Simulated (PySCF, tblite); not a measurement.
Isomers of C3H9FO2Si2, one GFN2-xTB conformer each. Single-point energies are computed at PBE0/pcSseg-1 (PySCF, gas phase, no added dispersion term), electronic only.

| SMILES | GFN2-xTB relative energy (kcal/mol) |
| --- | --- |
| O=C(O)[Si@@H]([SiH3])CCF | 79.4 |
| F[C@@H]1C[SiH2][C@H](O[SiH3])O1 | 27.8 |
| F/C=C\O[SiH2]OC[SiH3] | 23.4 |
| F[SiH2][C@@H]1C[C@@H](O[SiH3])O1 | 0.0 |
| C[C@@H](F)[Si@@H](C=O)O[SiH3] | 29.5 |

Conformers: `[O:1]=[C:2]([OH:3])[Si@@H:4]([SiH3:5])[CH2:6][CH2:7][F:8]` with O1–C2–O3–H -1°, O1–C2–Si4–Si5 -103°, C2–Si4–C6–C7 -64°, Si4–C6–C7–F8 -58°; `[F:1][C@@H:2]1[CH2:3][SiH2:4][C@H:5]([O:6][SiH3:7])[O:8]1` with Si4–C5–O6–Si7 -158°, F1–C2–C3–Si4 -87°, C2–C3–Si4–C5 -14°, C3–Si4–C5–O6 113°, Si4–C5–O8–C2 30°; `[F:1]/[CH:2]=[CH:3]\[O:4][SiH2:5][O:6][CH2:7][SiH3:8]` with C2–C3–O4–Si5 0°, C3–O4–Si5–O6 180°, O4–Si5–O6–C7 179°, Si5–O6–C7–Si8 -173°; `[F:1][SiH2:2][C@@H:3]1[CH2:4][C@@H:5]([O:6][SiH3:7])[O:8]1` with F1–Si2–C3–C4 -77°, C4–C5–O6–Si7 92°; `[CH3:1][C@@H:2]([F:3])[Si@@H:4]([CH:5]=[O:6])[O:7][SiH3:8]` with C1–C2–Si4–C5 -57°, C2–Si4–C5–O6 121°, C2–Si4–O7–Si8 -127°.

Question: What does PBE0/pcSseg-1 give for the same structures?

Answer: 
| SMILES | PBE0/pcSseg-1 E (Eh) | PBE0/pcSseg-1 (kcal/mol) | GFN2-xTB (kcal/mol) | point group |
| --- | --- | --- | --- | --- |
| C[C@@H](F)[Si@@H](C=O)O[SiH3] | -948.35373 | 0.0 | 29.5 | C1 |
| F[SiH2][C@@H]1C[C@@H](O[SiH3])O1 | -948.34996 | 2.4 | 0.0 | C1 |
| O=C(O)[Si@@H]([SiH3])CCF | -948.32686 | 16.9 | 79.4 | C1 |
| F[C@@H]1C[SiH2][C@H](O[SiH3])O1 | -948.32530 | 17.8 | 27.8 | C1 |
| F/C=C\O[SiH2]OC[SiH3] | -948.31477 | 24.5 | 23.4 | C1 |

GFN2-xTB puts F[SiH2][C@@H]1C[C@@H](O[SiH3])O1 lowest instead; measured from each level's own lowest isomer, the values differ by up to 62.5 kcal/mol (O=C(O)[Si@@H]([SiH3])CCF: 79.4 against 16.9). As drawn, the lowest has a C=O bond, which the highest lacks; the highest has a C=C bond outside aromatic rings, which the lowest lacks. Neighbours under 2.5 kcal/mol apart (C[C@@H](F)[Si@@H](C=O)O[SiH3] and F[SiH2][C@@H]1C[C@@H](O[SiH3])O1; O=C(O)[Si@@H]([SiH3])CCF and F[C@@H]1C[SiH2][C@H](O[SiH3])O1) can change places with a better method, another conformer or zero-point energy.

Question: Which frontier levels, dipoles and rotational constants go with these structures?

Answer: 
```
                          SMILES  HOMO (eV, PBE0/pcSseg-1)  LUMO (eV)  dipole (D)       A, B, C (MHz)
   C[C@@H](F)[Si@@H](C=O)O[SiH3]                     -7.12      -1.71        1.03  2157, 885.2, 771.8
F[SiH2][C@@H]1C[C@@H](O[SiH3])O1                     -7.79      -0.06        0.19  4436, 610.7, 596.0
        O=C(O)[Si@@H]([SiH3])CCF                     -7.79      -0.71        1.59   1517, 1115, 801.2
 F[C@@H]1C[SiH2][C@H](O[SiH3])O1                     -7.78       0.48        2.23   2313, 1130, 906.4
           F/C=C\O[SiH2]OC[SiH3]                     -6.87       0.47        0.36  5273, 499.9, 463.3
```

Question: What happens when harmonic zero-point energies from GFN2-xTB frequencies are added?

Answer: 
```
                          SMILES  ZPE (kcal/mol)  electronic (kcal/mol)  with ZPE (kcal/mol)
   C[C@@H](F)[Si@@H](C=O)O[SiH3]            70.2                    0.0                  0.0
F[SiH2][C@@H]1C[C@@H](O[SiH3])O1            70.8                    2.4                  3.0
        O=C(O)[Si@@H]([SiH3])CCF            70.4                   16.9                 17.1
 F[C@@H]1C[SiH2][C@H](O[SiH3])O1            70.7                   17.8                 18.3
           F/C=C\O[SiH2]OC[SiH3]            69.3                   24.5                 23.5
```

The zero-point energies span 1.5 kcal/mol. The order is unchanged.

Wall time of the runs with 17 atoms in the input: PBE0/pcSseg-1 NMR shielding in PySCF (5 runs), 39 to 73 s each. They ran on one thread of various AMD EPYC and Arm Neoverse processors. The times give a sense of scale. The hosts were shared with other jobs, which can slow a run.
